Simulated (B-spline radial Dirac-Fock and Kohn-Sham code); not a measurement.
## X-ray scattering factor of Eu

System: the Eu atom in the configuration [Xe] 4f7 6s1 6p1 (an excited configuration).

These are calculated numbers from a radial finite-basis atomic code; the model is relativistic Hartree-Fock (Dirac-Fock) wave functions, averaged over the configuration. f₀ is the Fourier transform of the spherical electron density, S the Waller-Hartree incoherent function, and s = sin θ/λ. The electron scattering factor follows from the Mott-Bethe formula f_e = 0.023934 Å⁻¹·(Z − f₀)/s².

```
s (Å⁻¹)      f₀       S  f_e (Å)
      0  63.000   0.000        –
   0.05  61.385   2.028   15.464
    0.1  58.402   4.740   11.006
   0.15  55.239   7.398    8.255
    0.2  51.877  10.006    6.656
   0.25  48.448  12.442    5.573
    0.3  45.157  14.716    4.745
   0.35  42.130  16.837    4.078
    0.4  39.403  18.783    3.530
   0.45  36.954  20.545    3.078
    0.5  34.741  22.144    2.705
    0.6  30.867  24.993    2.136
    0.7  27.573  27.554    1.730
    0.8  24.780  29.918    1.429
    0.9  22.457  32.118    1.198
      1  20.564  34.174    1.016
    1.1  19.034  36.089    0.870
    1.2  17.788  37.855    0.751
    1.4  15.843  40.909    0.576
    1.6  14.246  43.355    0.456
    1.8  12.764  45.323    0.371
      2  11.347  46.957    0.309
    2.5   8.348  50.151    0.209
      3   6.432  52.547    0.150
    3.5   5.378  54.405    0.113
      4   4.751  55.875    0.087
      5   3.812  58.010    0.057
      6   2.964  59.402    0.040
```

f₀ starts at the number of electrons, 63, and has fallen to half at s ≈ 0.58 Å⁻¹. The sum of ⟨r²⟩ over the electrons is 104.7 bohr². It fixes the forward electron scattering factor, f_e(0) = (a₀/3)Σ⟨r²⟩ = 18.465 Å.
